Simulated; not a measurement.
CF3O2S, charge +2, doublet (typed; the unrestricted solution is spin-contaminated), geometry from GFN2-xTB of the parent state (a state made from the parent by changing its charge; the spin is typed, not shown lowest).

Input for the program:
Input:
```yaml
crystal:
  periodic: [false, false, false]
  atoms:
    - {symbol: O, position_ang: [1.36758155, -1.42971649, 0.04512184]}
    - {symbol: S, position_ang: [1.11087261, -0.06550588, -0.33570225]}
    - {symbol: O, position_ang: [1.64565921, 0.98151974, 0.49480224]}
    - {symbol: C, position_ang: [-0.92708388, 0.11038233, -0.01858333]}
    - {symbol: F, position_ang: [-1.17059469, -0.09972883, 1.25864059]}
    - {symbol: F, position_ang: [-1.31047891, 1.32712247, -0.36763597]}
    - {symbol: F, position_ang: [-1.55419135, -0.78612986, -0.76174425]}
basis:
  gaussian:
    orbitals: STO-3G
hamiltonian:
  xc: hf
total_charge: 2
magnetization: {spin_polarized: true, initial_magnetization: 1}
```

What does this run give for the number of basis functions, total energy, <S^2>?


The number of basis functions comes out as 39. The total energy is -871.3463 Eh and the <S^2> comes out as 1.596.
